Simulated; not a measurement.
Ga(Cl)(OH)2(SH2) (ClGaH4O2S), SMILES S.[OH][Ga]([OH])[Cl] (of its parts, which are bonded in the computed structure), neutral, multiplicity 1. Atoms are numbered in the order given.

```xyz
9

Ga     0.2747    -0.1131    -0.4423
Cl     1.3052     1.6753     0.2474
O      0.9401    -1.7266    -0.0041
H      1.8169    -1.6773     0.3975
O     -0.7371    -0.0191    -1.9272
H     -0.6329     0.8144    -2.4035
S     -1.8370    -0.4684     1.0881
H     -2.5238    -0.6693    -0.0626
H     -1.4425    -1.7621     1.1726
```

Coordinates come from a B3LYP-D3(BJ)/def2-SVP optimisation. The structure was generated by enumeration; whether it is a known compound was not checked. The values are those of a single conformer.

Two levels are set side by side: PBE-D3(BJ)/def2-SVP and B3LYP-D3(BJ)/def2-SVP. Each level has its own optimised geometry; the coordinates shown are those of the second. Differences are taken from unrounded values.

```csv
quantity,B3LYP-D3(BJ)
mean bond length (Å),1.631
bond Ga1–Cl2 (Å),2.176
bond Ga1–O3 (Å),1.799
bond Ga1–O5 (Å),1.799
bond Ga1–S7 (Å),2.632
bond O3–H4 (Å),0.966
bond O5–H6 (Å),0.966
bond S7–H8 (Å),1.355
bond S7–H9 (Å),1.355
```

Task: What does PBE-D3(BJ) give, and how far is it from B3LYP-D3(BJ)? (Estimate from the structure and the level; the computed values follow.)

Result: 
```csv
quantity,PBE-D3(BJ),PBE-D3(BJ) minus B3LYP-D3(BJ)
mean bond length (Å),1.641,0.010
bond Ga1–Cl2 (Å),2.178,0.002
bond Ga1–O3 (Å),1.814,0.015
bond Ga1–O5 (Å),1.814,0.015
bond Ga1–S7 (Å),2.637,0.005
bond O3–H4 (Å),0.975,0.009
bond O5–H6 (Å),0.975,0.009
bond S7–H8 (Å),1.367,0.012
bond S7–H9 (Å),1.367,0.012
```

GGA bonds tend to be longer and softer than those of functionals with exact exchange. Differences between two approximate levels are no errors against the true value.
